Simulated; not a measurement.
Question: All-electron atom: At II in [Xe] 4f14 5d9 6s2 6p4 5f1 (not the ground configuration). Calculated with a radial shooting solver on a logarithmic mesh with Libxc functionals: scalar-relativistic Kohn-Sham, r2SCAN, spin-unpolarised, spherical densities, finite nucleus; meta-GGA in the generalised Kohn-Sham scheme; Fermi nuclear charge, rms radius 5.5391 fm. Some entries of the table are withheld. Estimate them.

orbital,occ.,eigenvalue (hartree),<1/r> (bohr^-1)
1s,2,-3527.719,107.2
2s,2,-641.4140,25.23
2p,6,-545.7105,21.86
3s,2,-157.5821,9.354
3p,6,-130.3190,8.382
3d,10,-103.6864,(1)
4s,2,-38.00810,(2)
4p,6,-29.04265,3.615
4d,10,-18.99661,3.256
4f,14,-8.02592,2.883
5s,2,-7.74685,1.739
5p,6,-5.14828,1.504
5d,9,-2.20728,1.193
6s,2,-1.30912,0.6975
6p,4,-0.74952,0.5553
7s,0,-0.27024,0.2639
6d,0,-0.22623,0.3254
7p,0,-0.18004,0.1916
5f,1,-0.08641,0.1932

Answer: 
(1) 3d <1/r> (bohr^-1): 7.832
(2) 4s <1/r> (bohr^-1): 4.039

The calculation behind this took 0.22 s (wall time) on one thread (processor not recorded).
